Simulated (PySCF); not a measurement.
Intended: C₂H₉NOSi, singlet, at a GFN2-xTB geometry, WB97X/6-31G in PySCF.

Input for PySCF:
```python
from pyscf import gto, scf, dft

mol = gto.Mole()
mol.atom = '''
    Si    0.015449   -0.270500   -0.482377
    N    -1.269132    0.102236    0.578731
    C    -2.638730   -0.190868    0.254597
    O     1.264811    0.381702    0.323506
    C     2.601356    0.287834   -0.040919
    H     0.114116   -1.730370   -0.593054
    H    -0.053699    0.295510   -1.842716
    H    -1.176011    0.916939    1.166236
    H    -3.106397    0.588711   -0.358366
    H    -2.670391   -1.121732   -0.306322
    H    -3.228394   -0.311894    1.165532
    H     3.195247    0.833401    0.693743
    H     2.770591    0.720328   -1.030648
    H     2.928345   -0.754960   -0.062352
'''
mol.basis = '6-31g'
mol.charge = 0
mol.spin = 0
mol.verbose = 4
mol.build()

mf = dft.RKS(mol)
mf.xc = 'wb97x'
mf.omega = 0
mf.kernel()
```

The log (banner, timings and long lists left out):

```
PySCF version 2.14.0

[INPUT] verbose = 4
[INPUT] num. atoms = 14
[INPUT] num. electrons = 50
[INPUT] charge = 0
[INPUT] spin (= nelec alpha-beta = 2S) = 0
[INPUT] symmetry False subgroup None
[INPUT] Mole.unit = angstrom
[INPUT] Symbol           X                Y                Z      unit          X                Y                Z       unit  Magmom
[...]
nuclear repulsion = 248.998295815325
number of shells = 45
number of NR pGTOs = 170
number of NR cGTOs = 67
basis = 6-31g
ecp = {}

******** <class 'pyscf.dft.rks.RKS'> ********
method = RKS
initial guess = minao
damping factor = 0
level_shift factor = 0
DIIS = <class 'pyscf.scf.diis.CDIIS'>
diis_start_cycle = 1
diis_space = 8
diis_damp = 0
SCF conv_tol = 1e-09
SCF conv_tol_grad = None
SCF max_cycles = 50
direct_scf = True
direct_scf_tol = 1e-13
XC library pyscf.dft.libxc version 7.1.2
    S. Lehtola, C. Steigemann, M. J. T. Oliveira, and M. A. L. Marques,  SoftwareX 7, 1–5 (2018)
XC functionals = wb97x
    J.-D. Chai and M. Head-Gordon,  J. Chem. Phys. 128, 084106 (2008)
radial grids:
    Treutler-Ahlrichs [JCP 102, 346 (1995); DOI:10.1063/1.469408] (M4) radial grids

becke partition: Becke, JCP 88, 2547 (1988); DOI:10.1063/1.454033
pruning grids: <function nwchem_prune>
grids dens level: 3
symmetrized grids: False
atomic radii adjust function: <function treutler_atomic_radii_adjust>
small_rho_cutoff = 0
Set gradient conv threshold to 3.16228e-05
Initial guess from minao.
tot grids = 163672
init E= -535.96466070249
[...]
cycle= 1 E= -535.792178894476  delta_E= 0.172  |g|= 1.01  |ddm|=  3.4
[...]
cycle= 2 E= -536.00293313579  delta_E= -0.211  |g|= 0.46  |ddm|= 1.18
[...]
cycle= 3 E= -536.048166032215  delta_E= -0.0452  |g|= 0.0624  |ddm|= 0.394
[...]
cycle= 4 E= -536.049793168148  delta_E= -0.00163  |g|= 0.0108  |ddm|= 0.113
[...]
cycle= 5 E= -536.04983312611  delta_E= -4e-05  |g|= 0.00339  |ddm|= 0.014
[...]
cycle= 6 E= -536.049838519212  delta_E= -5.39e-06  |g|= 0.000921  |ddm|= 0.00578
[...]
cycle= 7 E= -536.04983904381  delta_E= -5.25e-07  |g|= 0.000236  |ddm|= 0.00187
[...]
cycle= 8 E= -536.049839078342  delta_E= -3.45e-08  |g|= 5.03e-05  |ddm|= 0.000477
[...]
cycle= 9 E= -536.049839079957  delta_E= -1.61e-09  |g|= 1.09e-05  |ddm|= 0.000111
[...]
cycle= 10 E= -536.049839080028  delta_E= -7.16e-11  |g|= 2.8e-06  |ddm|= 2.48e-05
[...]
Extra cycle  E= -536.049839080037  delta_E= -8.41e-12  |g|= 1.36e-06  |ddm|= 3.93e-06
converged SCF energy = -536.049839080037
```

**Question.** Why isn't this the intended calculation, and what should change?

**Answer.** mf.omega = 0 was set on a range-separated functional. The run ends without an error, but with the wrong result: -536.04984 Eh against -500.91923 Eh for the correct input (-35.13 Eh). Mend: drop the line.
```diff
 mf.xc = 'wb97x'
-mf.omega = 0
 mf.kernel()
```
